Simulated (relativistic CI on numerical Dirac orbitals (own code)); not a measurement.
# Energy levels of Sg LXXX

Computed by Dirac-Coulomb-Breit CI, separate exchange-only KLI orbitals for each configuration, model QED (radiative potential, 1s self-energy scaled to tabulated hydrogen-like ionisation energies), unscaled Slater integrals (own radial code, finite nucleus).

Configuration list (outside the closed core [Ne]): 3s²3p⁶3d⁹, 3s²3p⁵3d¹⁰, 3s3p⁶3d¹⁰, 3s²3p⁶3d⁸4s, 3s²3p⁶3d⁸4p, 3s²3p⁶3d⁸4d, 3s²3p⁴3d¹⁰4s, 3s²3p⁵3d⁹4s, 3s²3p⁶3d⁸4f, 3s²3p⁴3d¹⁰4p, 3s²3p⁶3d⁷4s², 3s²3p⁵3d⁹4p, 3s²3p⁴3d¹⁰4d, 3s²3p⁶3d⁷4s4p, 3s3p⁵3d¹⁰4s, 3s²3p⁵3d⁹4d, 3s²3p⁶3d⁷4s4d, 3s²3p⁶3d⁸5s, 3s²3p⁶3d⁷4p², 3s²3p⁵3d⁸4s², 3s²3p⁵3d⁹4f, 3s3p⁵3d¹⁰4p, 3s²3p⁶3d⁸5p, 3s3p⁶3d⁹4s, 3s²3p⁶3d⁷4p4d, 3s²3p⁶3d⁸5d, 3s²3p⁵3d⁸4s4p, 3s3p⁵3d¹⁰4d, 3s²3p⁶3d⁸5f, 3s²3p⁶3d⁸5g, 3s²3p⁶3d⁷4d², 3p⁶3d¹⁰4s, 3s3p⁶3d⁹4p, 3s²3p⁵3d⁸4s4d, 3s²3p⁵3d⁸4p², 3s²3p⁴3d⁹4s². Levels of other configurations are missing.

The lowest level is 3s²3p⁶3d⁹ ²D5/2, with 100 % of that term; Hund's rules for 3s²3p⁶3d⁹ give ²D with J = 5/2, in agreement.

```csv
No.,Configuration,Term,J,E (eV),%,Next component (%),Landé g,Lifetime (s)
1,3s²3p⁶3d⁹,²D,5/2,0.00,100,,1.175,
2,3s²3p⁶3d⁹,²D,3/2,368.97,100,,0.772,2.42e-09
3,3s²3p⁵3d¹⁰,²P°,3/2,997.69,100,,1.306,1.36e-13
4,3s²3p⁵3d¹⁰,²P°,1/2,2997.92,100,,0.624,8.05e-15
5,3s3p⁶3d¹⁰,²S,1/2,3435.74,100,,1.960,7.34e-15
6,3s²3p⁶3d⁸4s,⁴F,9/2,3661.62,83,17 ²G,1.270,7.52e-11
7,3s²3p⁶3d⁸4s,²F,7/2,3667.05,61,21 ⁴F,1.091,6.67e-12
8,3s²3p⁶3d⁸4s,²D,5/2,3678.06,48,44 ⁴P,1.334,2.05e-11
9,3s²3p⁶3d⁸4s,²D,3/2,3680.96,49,36 ²P,1.003,7.26e-12
10,3s²3p⁶3d⁸4s,²S,1/2,3713.90,57,29 ⁴P,1.992,3.96e-12
11,3s²3p⁶3d⁸4p,⁴D°,7/2,3846.14,45,26 ²F°,1.241,7.39e-12
12,3s²3p⁶3d⁸4p,²G°,9/2,3848.09,41,25 ⁴G°,1.121,9.61e-12
13,3s²3p⁶3d⁸4p,²P°,3/2,3861.76,30,29 ²D°,1.271,9.66e-12
14,3s²3p⁶3d⁸4p,²F°,5/2,3862.83,39,30 ²D°,1.065,9.25e-12
15,3s²3p⁶3d⁸4p,²P°,1/2,3897.13,66,24 ⁴D°,0.646,6.55e-12
16,3s²3p⁶3d⁸4s,⁴F,7/2,4030.69,76,23 ²F,1.189,1.63e-11
17,3s²3p⁶3d⁸4s,⁴F,5/2,4032.43,63,36 ²F,0.946,1.19e-11
18,3s²3p⁶3d⁸4s,⁴P,5/2,4046.56,49,23 ²F,1.285,1.30e-11
19,3s²3p⁶3d⁸4s,⁴P,3/2,4048.19,28,27 ²P,1.074,1.23e-11
20,3s²3p⁶3d⁸4s,²G,9/2,4052.24,83,17 ⁴F,1.124,1.34e-11
21,3s²3p⁶3d⁸4s,²G,7/2,4053.97,82,16 ²F,0.910,9.96e-12
22,3s²3p⁶3d⁸4s,⁴P,3/2,4056.33,64,33 ²P,1.540,1.18e-11
23,3s²3p⁶3d⁸4s,²P,1/2,4059.89,67,33 ⁴P,1.310,5.97e-12
24,3s²3p⁶3d⁸4p,⁴G°,7/2,4214.57,54,19 ²G°,0.995,1.85e-13
25,3s²3p⁶3d⁸4p,⁴F°,5/2,4216.45,38,27 ⁴D°,1.093,3.74e-14
26,3s²3p⁶3d⁸4p,²D°,3/2,4230.27,26,23 ⁴D°,1.175,9.16e-14
27,3s²3p⁶3d⁸4p,²D°,5/2,4232.67,28,26 ²F°,1.064,2.76e-14
28,3s²3p⁶3d⁸4p,²H°,9/2,4235.27,61,29 ²G°,0.975,9.72e-12
29,3s²3p⁶3d⁸4p,⁴P°,1/2,4238.06,51,28 ⁴D°,1.763,9.76e-12
30,3s²3p⁶3d⁸4p,²F°,7/2,4240.24,53,33 ²G°,1.065,1.68e-14
```

Energies count from the lowest computed level; ° marks odd parity; lifetimes are radiative, by E1, M1, E2, M2 decay to levels of this space only.

The mean weight of the leading LS term, summed over parents, in these 30 levels is 61 %, and that of the leading jj configuration (from the same eigenvectors) 100 %, so jj coupling describes them better and the LS labels are nominal.

At this charge energies of transitions that change n are usually good to better than 1 %, and those within a shell (Δn = 0) to a few per cent.

LS names give the leading component of a level, which can be under half, so a name can repeat, a term be missing and a line seem to break the LS rules.

Time and hardware: the run behind this took 8.2 s of wall time on one thread (processor not recorded).
